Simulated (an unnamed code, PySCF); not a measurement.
B(Cl)(H)(iPr) (C3H8BCl), SMILES CC(C)BCl. Atoms are numbered in the order given.

```xyz
13

B     -0.4884     0.7246     0.1619
Cl     0.6841     1.6667    -0.7467
H     -1.2502     1.3530     0.8577
C     -0.5759    -0.8370     0.0395
C     -0.8758    -1.4896     1.4002
C      0.5829    -1.5223    -0.6899
H     -1.4947    -0.9485    -0.5804
H     -1.0884    -2.5651     1.2855
H     -0.0121    -1.3975     2.0801
H     -1.7415    -1.0233     1.8963
H      0.7541    -1.0840    -1.6845
H      0.3906    -2.6002    -0.8174
H      1.5213    -1.4160    -0.1204
```
Charge 0, spin multiplicity 1.

Geometry optimised at ωB97X-D3(BJ)/def2-SVP. The values are those of a single conformer.

Two levels are set side by side: PBE-D3(BJ)/def2-SVP (unnamed code) and ωB97X-D3(BJ)/def2-SVP (PySCF). Each level has its own optimised geometry; the coordinates shown are those of the second. Frequencies come from the Hessian of PySCF at each geometry. Differences are taken from unrounded values.

| quantity | ωB97X-D3(BJ) |
|---|---|
| mean bond length (Å) | 1.278 |
| bond B1–Cl2 (Å) | 1.757 |
| bond B1–C4 (Å) | 1.569 |
| bond C4–C5 (Å) | 1.539 |
| bond C4–C6 (Å) | 1.531 |
| bond B1–H3 (Å) | 1.208 |
| bond C4–H7 (Å) | 1.114 |
| bond C5–H8 (Å) | 1.102 |
| bond C5–H9 (Å) | 1.103 |
| bond C5–H10 (Å) | 1.101 |
| bond C6–H11 (Å) | 1.100 |
| bond C6–H12 (Å) | 1.102 |
| bond C6–H13 (Å) | 1.103 |
| highest harmonic wavenumber (cm⁻¹) | 3166 |
| mean harmonic wavenumber (cm⁻¹) | 1436 |
| zero-point energy (kcal/mol) | 67.76 |

What does PBE-D3(BJ) give, and how far is it from ωB97X-D3(BJ)? (Estimate from the structure and the level; the computed values follow.)


```tsv
quantity	PBE-D3(BJ)	PBE-D3(BJ) minus ωB97X-D3(BJ)
mean bond length (Å)	1.284	0.006
bond B1–Cl2 (Å)	1.764	0.007
bond B1–C4 (Å)	1.568	-0.001
bond C4–C5 (Å)	1.542	0.003
bond C4–C6 (Å)	1.533	0.002
bond B1–H3 (Å)	1.217	0.009
bond C4–H7 (Å)	1.125	0.012
bond C5–H8 (Å)	1.110	0.008
bond C5–H9 (Å)	1.110	0.007
bond C5–H10 (Å)	1.109	0.007
bond C6–H11 (Å)	1.108	0.007
bond C6–H12 (Å)	1.110	0.007
bond C6–H13 (Å)	1.110	0.007
highest harmonic wavenumber (cm⁻¹)	3067	-99
mean harmonic wavenumber (cm⁻¹)	1382	-55
zero-point energy (kcal/mol)	65.18	-2.58
```

Exact exchange shortens and stiffens bonds; PBE has none. Differences between two approximate levels are no errors against the true value.
